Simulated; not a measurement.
Results of a calculation; reference values are marked as such.
Question: Valence configurations of neutral californium (all share [Rn]). Level of theory: scalar-relativistic Kohn-Sham, LDA (Slater exchange, Perdew-Wang correlation), spin-polarised, spherical densities, finite nucleus; open shells are filled with parallel spins first (spin-orbit coupling, left out, can overturn this in heavy ions); Fermi nuclear charge, rms radius 5.84 fm (estimated from 0.836 A^(1/3) + 0.57 fm) (a radial shooting solver on a logarithmic mesh with Libxc functionals). Order these by energy: 5f9 6d1 7s2; 5f8 6d2 7s2; 5f8 7s2 7p2; 5f9 7s2 7p1; 5f9 6d2 7s1; 5f10.5 7s1.5; 5f10 7s2; 5f12; 5f10 7s1.5 7p0.5; 5f10 6d1 7s1.

Answer: From the lowest, in eV above it: 5f10 7s2 0.000; 5f10.5 7s1.5 0.837; 5f10 7s1.5 7p0.5 1.486; 5f10 6d1 7s1 2.569; 5f9 6d1 7s2 3.230; 5f9 7s2 7p1 4.707; 5f9 6d2 7s1 5.039; 5f12 6.360; 5f8 6d2 7s2 8.866; 5f8 7s2 7p2 14.930. NIST lists [Rn] 5f10 7s2 as the ground configuration; this level of theory agrees among the configurations tried. The energies are those of spherical high-spin densities, not of single terms.

Time and hardware: 10 timed runs behind this took 0.38 to 3.4 s of wall time each (median 0.41 s), on one thread (processor not recorded).
